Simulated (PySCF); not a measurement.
C2HF3O2, SMILES FC(F)(F)C(=O)O. Atoms are numbered in the order given.

```xyz
8

O      1.0398    -1.5199     0.0000
C     -0.1592    -0.9361     0.0000
O     -1.2176    -1.4946     0.0000
C      0.0010     0.6013     0.0000
F      0.6765     0.9959    -1.0853
F     -1.1895     1.1868     0.0000
F      0.6765     0.9959     1.0853
H      0.9002    -2.4833     0.0000
```

Geometry optimised at B3LYP-D3(BJ)/def2-SVP. Other conformers were not sampled.

Calculation: ωB97X/def2-TZVP (PySCF).

ESP charges are fitted to the potential on shells at 1.4 to 2.0 van der Waals radii. Atomic charges (e):

```json
[
 {"atom": "O1", "Mulliken": "-0.37", "Löwdin": "0.13", "meta-Löwdin": "-0.44", "IAO": "-0.47", "ESP fit": "-0.55"},
 {"atom": "C2", "Mulliken": "0.27", "Löwdin": "(withheld)", "meta-Löwdin": "0.50", "IAO": "0.51", "ESP fit": "0.55"},
 {"atom": "O3", "Mulliken": "-0.30", "Löwdin": "0.15", "meta-Löwdin": "-0.41", "IAO": "-0.42", "ESP fit": "-0.46"},
 {"atom": "C4", "Mulliken": "0.50", "Löwdin": "-0.67", "meta-Löwdin": "0.76", "IAO": "0.80", "ESP fit": "0.51"},
 {"atom": "F5", "Mulliken": "-0.16", "Löwdin": "(withheld)", "meta-Löwdin": "-0.26", "IAO": "-0.27", "ESP fit": "-0.17"},
 {"atom": "F6", "Mulliken": "-0.14", "Löwdin": "(withheld)", "meta-Löwdin": "-0.25", "IAO": "-0.26", "ESP fit": "-0.17"},
 {"atom": "F7", "Mulliken": "-0.16", "Löwdin": "(withheld)", "meta-Löwdin": "-0.26", "IAO": "-0.27", "ESP fit": "-0.17"},
 {"atom": "H8", "Mulliken": "0.35", "Löwdin": "(withheld)", "meta-Löwdin": "0.37", "IAO": "0.39", "ESP fit": "0.46"}
]
```

### Question
Complete the blanks. (The exact figures need the calculation; the answer reports its results.)

### Answer

- C2, Löwdin: -0.49
- F5, Löwdin: 0.21
- F6, Löwdin: 0.23
- F7, Löwdin: 0.21
- H8, Löwdin: 0.21

Computed Mayer and Wiberg (Löwdin basis) orders of the bonds:
| bond | Mayer | Wiberg |
|---|---|---|
| O1–C2 | 1.24 | 1.82 |
| C2–O3 | 2.07 | 2.74 |
| C2–C4 | 0.93 | 1.02 |
| C4–F5 | 1.14 | 1.78 |
| C4–F6 | 1.18 | 1.81 |
| C4–F7 | 1.14 | 1.78 |
| O1–H8 | 0.85 | 0.95 |
